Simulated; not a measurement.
Results of a calculation; reference values are marked as such.
Species: Tc3+. Configuration: [Ar] 3d10 4s1 4p6 4d4 5p1 (not the ground configuration). Level of theory: scalar-relativistic Kohn-Sham, SCAN, spin-polarised, spherical densities, finite nucleus; open shells are filled with parallel spins first (spin-orbit coupling, left out, can overturn this in heavy ions); meta-GGA in the generalised Kohn-Sham scheme; Fermi nuclear charge, rms radius 4.4112 fm (a radial shooting solver on a logarithmic mesh with Libxc functionals).

Unscreened Slater integrals over Kohn-Sham orbitals (cm^-1). They are taken over the spin-up orbitals.

\begin{tabular}{lr}
integral & value \\ \hline
F0(5p,5p) & 68815 \\
F2(5p,5p) & 37635 \\
F0(5p,4d) & 83728 \\
F2(5p,4d) & 27719 \\
G1(5p,4d) & 10772 \\
G3(5p,4d) & 9644.6 \\
F0(5p,4p) & 86328 \\
F2(5p,4p) & 22663 \\
G0(5p,4p) & 4730.4 \\
G2(5p,4p) & 6226.3 \\
F0(5p,4s) & 87186 \\
G1(5p,4s) & 6719.3 \\
F0(4d,4d) & 138990 \\
F2(4d,4d) & 70875 \\
F4(4d,4d) & 46840 \\
F0(4d,4p) & 153390 \\
F2(4d,4p) & 77106 \\
G1(4d,4p) & 96849 \\
G3(4d,4p) & 59662 \\
F0(4d,4s) & 158150 \\
G2(4d,4s) & 71356 \\
F0(4p,4p) & 173690 \\
F2(4p,4p) & 92039 \\
F0(4p,4s) & 180850 \\
G1(4p,4s) & 123490 \\
F0(4s,4s) & 189140 \\
\end{tabular}

Derived for the open shells (J is the average intra-shell exchange parameter used in DFT+U). 4d: Racah B = F2/49 - 5 F4/441 = 915.4 cm^-1, C = 35 F4/441 = 3717 cm^-1, C/B = 4.06, F4/F2 = 0.661, J = (F2 + F4)/14 = 8408 cm^-1. 5p: J = F2/5 = 7527 cm^-1.

The run behind this took 0.29 s on one thread (processor not recorded).
